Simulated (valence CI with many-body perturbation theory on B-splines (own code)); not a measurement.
## Ts XXXVII: calculated level list

Computed by configuration interaction combined with many-body perturbation theory (CI+MBPT): three valence electrons over a frozen Dirac-Fock core [Xe] 4f14 5d10, radial functions for each j: 8 s, 8 p, 9 d, 9 f, 6 g, 3 h, 2 i, with the one-electron correlation potential Σ1 (screened to all orders), the two-electron term Σ2, the three-electron term Σ3, Breit, model QED; selected single and double excitations, second order for the rest (own B-spline code, finite nucleus).

No measured spectrum was set against this ion. As an estimate, large intervals hold to a few tenths of a per cent, small ones and those within an open d or f shell to about a per cent. The start configuration was taken from a lighter ion of the sequence.

Levels 1 to 45 of 63, with energies above the lowest level, (5f5/2^3) J=9/2. "Leading %" is the weight of the configuration and term that name the level; weights of strongly mixed levels are sums over their largest components and can fall short. In the jj column 3d3/2^4 stands for four electrons in 3d with j = 3/2. Lifetimes count E1, E2, E3, M1 and M2 decay at the calculated energies, and are blank where another channel may lead or the interval is too uncertain; long ones can be off by a factor of two.

| No. | Configuration | Term | J | E (cm⁻¹) | Leading % | Lifetime | g | Leading jj |
| --- | --- | --- | --- | --- | --- | --- | --- | --- |
| 1 | 5f3 | 4I° | 9/2 | 0 | 58 |  | 0.818 | 5f5/2^3 (98 %) |
| 2 | 5f3 | 2D° | 3/2 | 29640 | 44 |  | 0.809 | 5f5/2^3 (98 %) |
| 3 | 5f3 | 4G° | 5/2 | 49900 | 41 | 214 ms | 0.808 | 5f5/2^3 (97 %) |
| 4 | 5f3 | 4I° | 11/2 | 89760 | 86 | 47.2 μs | 0.980 | 5f5/2^2 5f7/2 (99 %) |
| 5 | 5f3 | 2G° | 9/2 | 105830 | 35 | 78.5 μs | 0.995 | 5f5/2^2 5f7/2 (98 %) |
| 6 | 5f3 | 4F° | 5/2 | 116400 | 64 | 86.8 μs | 0.999 | 5f5/2^2 5f7/2 (99 %) |
| 7 | 5f3 | 4S° | 3/2 | 117100 | 35 | 93.6 μs | 1.257 | 5f5/2^2 5f7/2 (99 %) |
| 8 | 5f3 | 2K° | 13/2 | 117930 | 57 | 3.26 ms | 1.001 | 5f5/2^2 5f7/2 (96 %) |
| 9 | 5f3 | 2G° | 7/2 | 119050 | 52 | 280 μs | 0.986 | 5f5/2^2 5f7/2 (99 %) |
| 10 | 5f3 | 4G° | 7/2 | 132120 | 55 | 73.6 μs | 1.071 | 5f5/2^2 5f7/2 (97 %) |
| 11 | 5f3 | 2L° | 15/2 | 132900 | 49 | 39.3 ms | 1.016 | 5f5/2^2 5f7/2 (96 %) |
| 12 | 5f3 | 4D° | 5/2 | 140270 | 39 | 75.7 μs | 1.090 | 5f5/2^2 5f7/2 (98 %) |
| 13 | 5f3 | 4D° | 1/2 | 140980 | 65 | 102 μs | 0.225 | 5f5/2^2 5f7/2 (100 %) |
| 14 | 5f3 | 4D° | 3/2 | 141110 | 43 | 213 μs | 1.048 | 5f5/2^2 5f7/2 (97 %) |
| 15 | 5f3 | 2I° | 11/2 | 143700 | 44 | 1.35 ms | 1.036 | 5f5/2^2 5f7/2 (98 %) |
| 16 | 5f3 | 2H° | 9/2 | 154920 | 38 | 1.85 ms | 1.065 | 5f5/2^2 5f7/2 (91 %) |
| 17 | 5f3 | 4I° | 13/2 | 192560 | 69 | 29.5 μs | 1.054 | 5f5/2 5f7/2^2 (96 %) |
| 18 | 5f3 | 4D° | 7/2 | 199500 | 43 | 213 μs | 1.221 | 5f5/2^2 5f7/2 (80 %) |
| 19 | 5f3 | 2H° | 9/2 | 208290 | 41 | 35.4 μs | 1.073 | 5f5/2 5f7/2^2 (98 %) |
| 20 | 5f3 | 4I° | 15/2 | 213500 | 49 | 65.7 μs | 1.078 | 5f5/2 5f7/2^2 (92 %) |
| 21 | 5f3 | 4F° | 7/2 | 213790 | 45 | 41.1 μs | 1.074 | 5f5/2 5f7/2^2 (95 %) |
| 22 | 5f3 | 2H° | 11/2 | 213990 | 64 | 60.5 μs | 1.099 | 5f5/2 5f7/2^2 (97 %) |
| 23 | 5f3 | 4S° | 3/2 | 217110 | 40 | 37.9 μs | 1.286 | 5f5/2 5f7/2^2 (98 %) |
| 24 | 5f3 | 2D° | 5/2 | 227300 | 67 | 59.5 μs | 1.175 | 5f5/2 5f7/2^2 (98 %) |
| 25 | 5f3 | 4G° | 9/2 | 227630 | 47 | 41.6 μs | 1.105 | 5f5/2 5f7/2^2 (96 %) |
| 26 | 5f2.6s | 4H | 7/2 | 229670 | 82 | 17.2 μs | 0.707 | 5f5/2^2 6s (99 %) |
| 27 | 5f3 | 2P° | 1/2 | 234590 | 65 | 61.5 μs | 0.430 | 5f5/2 5f7/2^2 (99 %) |
| 28 | 5f3 | 2I° | 11/2 | 236320 | 37 | 74.1 μs | 1.085 | 5f5/2 5f7/2^2 (98 %) |
| 29 | 5f3 | 2I° | 13/2 | 239380 | 85 | 106 μs | 1.052 | 5f5/2 5f7/2^2 (99 %) |
| 30 | 5f2.6s | 4H | 9/2 | 240580 | 42 | 4.65 μs | 0.982 | 5f5/2^2 6s (98 %) |
| 31 | 5f3 | 2D° | 3/2 | 243520 | 46 | 33.6 μs | 1.003 | 5f5/2 5f7/2^2 (98 %) |
| 32 | 5f3 | 2L° | 17/2 | 243910 | 100 | 116 μs | 1.055 | 5f5/2 5f7/2^2 (100 %) |
| 33 | 5f3 | 2F° | 5/2 | 248960 | 48 | 27.6 μs | 0.975 | 5f5/2 5f7/2^2 (98 %) |
| 34 | 5f2.6s | 4F | 3/2 | 249200 | 70 | 920 ns | 0.534 | 5f5/2^2 6s (97 %) |
| 35 | 5f2.6s | 4F | 5/2 | 257030 | 38 | 557 ns | 1.061 | 5f5/2^2 6s (98 %) |
| 36 | 5f3 | 4D° | 7/2 | 257420 | 35 | 55.6 μs | 1.171 | 5f5/2 5f7/2^2 (84 %) |
| 37 | 5f3 | 2G° | 9/2 | 268670 | 73 | 86.3 μs | 1.070 | 5f5/2 5f7/2^2 (93 %) |
| 38 | 5f3 | 2F° | 7/2 | 278730 | 50 | 55.3 μs | 1.052 | 5f5/2 5f7/2^2 (93 %) |
| 39 | 5f3 | 2K° | 15/2 | 303190 | 49 |  | 1.102 | 5f7/2^3 (95 %) |
| 40 | 5f2.6s | 4P | 1/2 | 303600 | 58 | 3.66 μs | 2.188 | 5f5/2^2 6s (96 %) |
| 41 | 5f3 | 2F° | 5/2 | 312000 | 55 | 45.2 μs | 1.001 | 5f5/2 5f7/2^2 (78 %) |
| 42 | 5f3 | 2G° | 9/2 | 316430 | 50 | 28.0 μs | 1.120 | 5f7/2^3 (96 %) |
| 43 | 5f3 | 2H° | 11/2 | 327070 | 51 | 27.5 μs | 1.124 | 5f7/2^3 (97 %) |
| 44 | 5f3 | 2D° | 3/2 | 328370 | 44 |  | 1.108 | 5f7/2^3 (99 %) |
| 45 | 5f2.6s | 4H | 11/2 | 329960 | 84 | 2.58 μs | 1.121 | 5f5/2 5f7/2 6s (99 %) |

The ionisation energy to 5f2 3H_4 of the next ion comes out as 1129.3 eV. All 63 levels together are meant to be complete up to 469280 cm⁻¹.

Run time: the run behind this took 2.7 min (wall time) on one thread of Arm Neoverse V1. The host was shared with other jobs, which can slow a run.
